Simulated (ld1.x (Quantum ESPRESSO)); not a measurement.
# Reading a pseudo-wave (Md (Z = 101))

Columns: radius, all-electron u(r) and pseudo u(r) of the 7s shell (level -3.84 eV) of mendelevium in the configuration [Rn] 5f12 6d1 7s2 7p0; LDA (PZ), non-relativistic, TM scheme, ld1.x (Quantum ESPRESSO) 7.5.

```json
{"r (bohr)": "0.202", "all-electron": "-0.0661", "pseudo": "0.0360"}
{"r (bohr)": "0.405", "all-electron": "0.0694", "pseudo": "0.0691"}
{"r (bohr)": "0.607", "all-electron": "0.1313", "pseudo": "0.0964"}
{"r (bohr)": "0.810", "all-electron": "-0.0671", "pseudo": "0.1168"}
{"r (bohr)": "1.012", "all-electron": "-0.2206", "pseudo": "0.1304"}
{"r (bohr)": "1.215", "all-electron": "-0.2541", "pseudo": "0.1400"}
{"r (bohr)": "1.418", "all-electron": "-0.1961", "pseudo": "0.1498"}
{"r (bohr)": "1.620", "all-electron": "-0.0905", "pseudo": "0.1645"}
{"r (bohr)": "1.822", "all-electron": "0.0312", "pseudo": "0.1890"}
{"r (bohr)": "2.025", "all-electron": "0.1504", "pseudo": "0.2282"}
{"r (bohr)": "2.228", "all-electron": "0.2566", "pseudo": "0.2835"}
{"r (bohr)": "2.430", "all-electron": "0.3451", "pseudo": "0.3500"}
{"r (bohr)": "2.632", "all-electron": "0.4157", "pseudo": "0.4159"}
{"r (bohr)": "2.835", "all-electron": "0.4696", "pseudo": "0.4696"}
{"r (bohr)": "3.037", "all-electron": "0.5080", "pseudo": "0.5080"}
{"r (bohr)": "3.240", "all-electron": "0.5332", "pseudo": "0.5332"}
{"r (bohr)": "3.442", "all-electron": "0.5472", "pseudo": "0.5472"}
{"r (bohr)": "3.645", "all-electron": "0.5517", "pseudo": "0.5517"}
{"r (bohr)": "3.847", "all-electron": "0.5486", "pseudo": "0.5486"}
{"r (bohr)": "4.050", "all-electron": "0.5392", "pseudo": "0.5392"}
{"r (bohr)": "4.252", "all-electron": "0.5251", "pseudo": "0.5251"}
{"r (bohr)": "4.455", "all-electron": "0.5070", "pseudo": "0.5070"}
{"r (bohr)": "4.658", "all-electron": "0.4862", "pseudo": "0.4862"}
{"r (bohr)": "4.860", "all-electron": "0.4636", "pseudo": "0.4636"}
{"r (bohr)": "5.062", "all-electron": "0.4397", "pseudo": "0.4397"}
{"r (bohr)": "5.265", "all-electron": "0.4149", "pseudo": "0.4149"}
```

**Question.** How many radial nodes do the two functions have?

**Answer.** The all-electron 7s function has n − l − 1 = 6 (the table is too coarse to show those close to the nucleus); the pseudo-wave has 0, since the states of the same l below it are removed with the core.

**Question.** At about which radius was the pseudo-wave matched?

**Answer.** 2.80 bohr, where the columns begin to agree (steps of 0.20 bohr).

**Question.** Is the pseudo-wave norm-conserving?

**Answer.** Yes: the TM scheme keeps the norm inside the radius equal to the all-electron one, which fixes the energy derivative of the logarithmic derivative at the level.

The run behind this needed 3.9 s of wall time on one thread (processor not recorded).
